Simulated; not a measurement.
Ideal-gas functions of `O=C=[N][SnH]([F])[F]` at 800 K and 1 bar, from a frequency run at PBE0-D4/def2-TZVP.

Molar mass 199.73 g/mol, point group Cs (symmetry number 1), electronic degeneracy 1, moments of inertia 134.436, 402.298, 437.759 u Å². Harmonic wavenumbers (cm⁻¹, unscaled): 17, 73, 168, 171, 203, 479, 540, 546, 643, 648, 653, 683, 1439, 2051, 2360.

Use S(trans) = R[1.5 ln M + 2.5 ln T − 1.1517]; rotational temperatures θ = 24.2544 K / I; S(rot) = R[ln(√π/σ · √(T³/θAθBθC)) + 1.5]; for each mode x = 1.438777 ν̃/T, S = R[x/(eˣ − 1) − ln(1 − e⁻ˣ)] and H = RT x/(eˣ − 1); 1 cm⁻¹ = 0.0119627 kJ/mol; R = 8.31446 J/(mol·K).

Problem. By hand: the entropy, in J/(mol·K).

Solution. Translation 195.4. Rotation: θ = 0.1804, 0.0603, 0.0554 K, giving 131.4. Vibration, mode by mode: 37.31, 25.20, 18.30, 18.15, 16.74, 9.81, 8.88, 8.79, 7.55, 7.50, 7.44, 7.11, 2.40, 1.00, 0.63, in all 176.8. Electronic 0.0. Sum 503.6 J/(mol·K).

Problem. By hand: H − E and G − E in kJ/mol, counted from the electronic energy.

Solution. Zero-point energy ½ × 10674 × 0.0119627 = 63.8; thermal vibration 58.1; translation, rotation and pV give 4 RT = 26.6. H − E = 148.5 kJ/mol, and G − E = 148.5 − 800 × 503.6/1000 = -254.4 kJ/mol.

Vibration gives 35 % of the entropy, 62.5 J/(mol·K) of it from the modes under 150 cm⁻¹: soft modes count most, and the harmonic formula is weakest for them. The sum counts one conformer and one mirror image; others add a mixing term.

Wall-clock times of runs on this molecule (7 atoms): PBE0-D4/def2-TZVP relaxation, 12 s; PBE0-D4/def2-TZVP vibrational analysis, 57 s. They ran on one NVIDIA H100 GPU, with 2 threads of AMD EPYC 7R13. The hosts and some GPUs were shared with other jobs. The program was a development build.
